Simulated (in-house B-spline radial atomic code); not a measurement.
# Pa⁸⁺: [Xe] 4f14 5d10 6s2 6p3

Computed with a radial B-spline atomic code at the basis-set limit: Dirac-Kohn-Sham relativistic LDA, spherical fractional occupations, Fermi nucleus of rms radius 5.69952 fm.

Z_r = [3n² - l(l+1)]/(2<r>); Z_e = n√(-2ε); the last column is Slater's effective charge. Values are occupation-weighted means over j. An effective charge above Z reflects the relativistic contraction of the inner shells.

| shell | electrons | ε (eV) | <r> (bohr) | Z_r | Z_e | Slater |
| --- | --- | --- | --- | --- | --- | --- |
| 1s | 2 | -111860 | 0.01395 | 107.50 | 90.67 | 90.70 |
| 2s | 2 | -20912 | 0.05778 | 103.85 | 78.41 | 86.85 |
| 2p | 6 | -17810 | 0.05352 | 93.42 | 72.36 | 86.85 |
| 3s | 2 | -5341.3 | 0.1502 | 89.85 | 59.44 | 79.75 |
| 3p | 6 | -4460.2 | 0.1532 | 81.61 | 54.32 | 79.75 |
| 3d | 10 | -3546.2 | 0.1405 | 74.75 | 48.43 | 69.85 |
| 4s | 2 | -1427.8 | 0.3269 | 73.41 | 40.98 | 63.25 |
| 4p | 6 | -1134.6 | 0.3493 | 65.85 | 36.53 | 63.25 |
| 4d | 10 | -795.94 | 0.3648 | 57.56 | 30.59 | 51.85 |
| 4f | 14 | -452.61 | 0.3624 | 49.66 | 23.07 | 40.45 |
| 5s | 2 | -394.56 | 0.6823 | 54.96 | 26.93 | 33.35 |
| 5p | 6 | -302.18 | 0.7608 | 47.98 | 23.56 | 33.35 |
| 5d | 10 | -193.67 | 0.8914 | 38.70 | 18.86 | 19.85 |
| 6s | 2 | -137.76 | 1.406 | 38.42 | 19.09 | 14.30 |
| 6p | 3 | -110.61 | 1.607 | 32.99 | 17.11 | 14.30 |

The least bound orbital is 6p3/2 at -106.7 eV, and it is also the most diffuse (<r> = 1.654 bohr).

Spin-orbit splittings of the orbital energies (j = l + 1/2 above j = l - 1/2 when positive): 2p 3569 eV, 3p 820.9 eV, 3d 168.7 eV, 4p 213.3 eV, 4d 39.63 eV, 4f 10.27 eV, 5p 50.63 eV, 5d 7.717 eV, 6p 11.64 eV.

For the 1s electron the small component carries 12.3 % of the norm, the zero-frequency Breit interaction raises the level by 486.5 eV, self-energy by 331.4 eV, and vacuum polarisation lowers it by 81.22 eV.

The calculation behind this needed 1.4 s on one thread (processor not recorded).
